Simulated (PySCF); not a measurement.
C4H5NO, SMILES C=C1C=NCO1. Atoms are numbered in the order given.

```xyz
11

C      0.0550    -2.1109     0.0000
C      0.0144    -0.7747     0.0000
C     -1.1604     0.1268     0.0000
N     -0.8290     1.3558     0.0000
C      0.6148     1.3948     0.0000
O      1.0959     0.0490     0.0000
H     -0.8786    -2.6758     0.0000
H      1.0051    -2.6482     0.0000
H     -2.2016    -0.2135     0.0000
H      0.9843     1.9196    -0.8980
H      0.9843     1.9196     0.8980
```

Geometry: ωB97X-D3(BJ)/def2-SVP. One conformer was computed; it need not be the lowest.

Method: B3LYP/def2-TZVP in PySCF.

ESP charges are fitted to the potential on shells at 1.4 to 2.0 van der Waals radii. Atomic charges (e):

| atom | IAO | ESP fit | Mulliken | Löwdin | meta-Löwdin |
|---|---|---|---|---|---|
| C1 | -0.39 | … | -0.35 | -0.21 | -0.34 |
| C2 | 0.18 | 0.54 | 0.22 | -0.31 | 0.19 |
| C3 | 0.00 | 0.22 | -0.09 | -0.19 | 0.01 |
| N4 | -0.29 | … | -0.20 | 0.11 | -0.26 |
| C5 | 0.05 | 0.33 | 0.10 | -0.31 | 0.09 |
| O6 | -0.36 | -0.42 | -0.29 | 0.25 | -0.35 |
| H7 | 0.16 | 0.25 | 0.12 | 0.13 | 0.13 |
| H8 | 0.16 | 0.31 | 0.13 | 0.13 | 0.13 |
| H9 | 0.16 | … | 0.13 | 0.14 | 0.13 |
| H10 | 0.16 | … | 0.11 | 0.13 | 0.13 |
| H11 | 0.16 | … | 0.11 | 0.13 | 0.13 |

Q: Complete the blanks. (An estimate is asked for; the answer gives what the named calculation found.)

A: 
- C1, ESP fit: -0.90
- N4, ESP fit: -0.55
- H9, ESP fit: 0.08
- H10, ESP fit: 0.07
- H11, ESP fit: 0.07

Q: Give the Mayer and Wiberg (Löwdin basis) orders of the bonds. (An estimate is asked for; the answer gives what the named calculation found.)

A: 
| bond | Mayer | Wiberg |
|---|---|---|
| C1–C2 | 1.70 | 2.01 |
| C2–C3 | 1.06 | 1.19 |
| C3–N4 | 1.92 | 2.20 |
| N4–C5 | 1.05 | 1.36 |
| C2–O6 | 1.10 | 1.55 |
| C5–O6 | 0.95 | 1.38 |
| C1–H7 | 0.97 | 0.88 |
| C1–H8 | 0.96 | 0.89 |
| C3–H9 | 0.95 | 0.86 |
| C5–H10 | 0.94 | 0.88 |
| C5–H11 | 0.94 | 0.88 |
